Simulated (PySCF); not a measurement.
Identify the compound

Molecular formula: C5H12Si3. Simulated spectra:

$^{1}$H NMR (600 MHz, computed): δ 6.54 (d, 1H), 6.31 (br s, 1H), 6.20 (m, 1H), 5.79 (br s, 1H), 4.54 (m, 1H), 4.28 (m, 1H), 4.13 (m, 1H), 3.50 (d, 3H), 1.94 (m, 1H), 1.85 (m, 1H).

$^{13}$C{$^{1}$H} NMR (computed): δ 142.7 (CH), 141.1 (C), 138.7 (CH2), 137.7 (CH), 12.0 (CH2).

PySCF 2.14 calculation with shieldings: GIAO PBE0/pcSseg-1 and GFN2-xTB geometry; non-relativistic, a single conformation, no solvent, one averaged value for each set of equivalent atoms.

Chemical shifts δ = σref − σ; $^{1}$H, $^{13}$C vs TMS, all at this level.

**Question.** Choose the structure that fits.
A. CC#C[Si@H]1[SiH2][C@H](C)[SiH2]1
B. C[Si@@H]1C[SiH2][C@H]1C#C[SiH3]
C. C#C[Si]([SiH3])([SiH3])C(=C)C
D. C#C[Si@H](C=C)C([SiH3])[SiH3]
E. C=C1C=CC[Si@@H]([SiH3])[SiH2]1

**Answer.** E. 

Rings plus π bonds: 3 (1 ring in the answer). 5 carbon signals for 5 carbons: no two carbons are equivalent. Carbon types of the structure: 1 × C, 2 × CH, 2 × CH2, leaving 6 H on heteroatoms. δC 142.7, 137.7: alkene CH; the olefinic region. δC 141.1: fully substituted alkene carbon; an sp2 carbon of a C=C bond. δC 138.7: terminal =CH2 carbon; as expected for a trigonal carbon in a double bond. δC 12.0: allylic sp3 CH2 bonded to Si; an electropositive neighbour leaves it electron-rich and shielded. δH 6.54, 6.20: hydrogen on an alkene CH; a vinylic proton, deshielded by the sp2 carbon and the C=C anisotropy.

The others: C#C[Si@H](C=C)C([SiH3])[SiH3] would give 8 signals for carbon-bound and other non-exchanging H, not 10; CC#C[Si@H]1[SiH2][C@H](C)[SiH2]1 would give 6 signals for carbon-bound and other non-exchanging H, not 10; C#C[Si]([SiH3])([SiH3])C(=C)C would give 5 signals for carbon-bound and other non-exchanging H, not 10; C[Si@@H]1C[SiH2][C@H]1C#C[SiH3] would give 8 signals for carbon-bound and other non-exchanging H, not 10.

Shifts are as computed. Against solution values, carbons near 30 ppm lie about +3 ppm off and those near 130 ppm about +5 ppm. Of 1309 compounds with measured shifts, 239 miss one by over three times the rms of a fit or turn the order of signals round; such compounds aren't used in these exercises. No couplings were computed; multiplicities are counted from neighbouring protons, with m where these are inequivalent, close in shift, in a saturated or five-membered ring or joined by F or P, and br s for small geminal =CH2 splittings.

Run times: 5 timed runs behind this (PBE0/pcSseg-1 NMR shielding; inputs of 20 atoms) took 65 s to 1.8 min of wall time each (median 82 s), on one thread of Arm Neoverse N1 or Arm Neoverse V1. The hosts were shared, so the times are rough.
